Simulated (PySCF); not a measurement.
Finite-field polarisability of Ag²⁺ (silver, charge +2)

[Kr] 4d9, 2D determinant. Calculation: PySCF 2.14, in aug-cc-pVTZ-PP with ECP28MDF; scalar relativity through the core potential. Frozen: 4s2 4p6. Energy changes in a uniform field (μhartree):

```tsv
axis	F (au)	HF	MP2	CCSD	CCSD(T)
x	0.0061	-98.442	-102.911	-101.958	-102.874
x	0.0122	-394.366	-413.034	-409.126	-412.891
z	0.0059	-99.006	-103.767	-102.717	-103.761
z	0.0118	-396.093	-415.150	-410.948	-415.129
```

By symmetry the remaining axis equals x.

Problem. Derive α along x at CCSD(T) from the two fields.

Solution. With ΔE = −αF²/2 − γF⁴/24, α = −(16 ΔE(F) − ΔE(2F))/(6F²) = 5.523 bohr³.

Problem. And the mean polarisability at each level?

Solution. The components xx, yy, zz at CCSD(T) are 5.523, 5.523, 5.961, the third axis being equal by symmetry to one of the two computed. Means: HF 5.422, MP2 5.671, CCSD 5.617, CCSD(T) 5.669 bohr³.
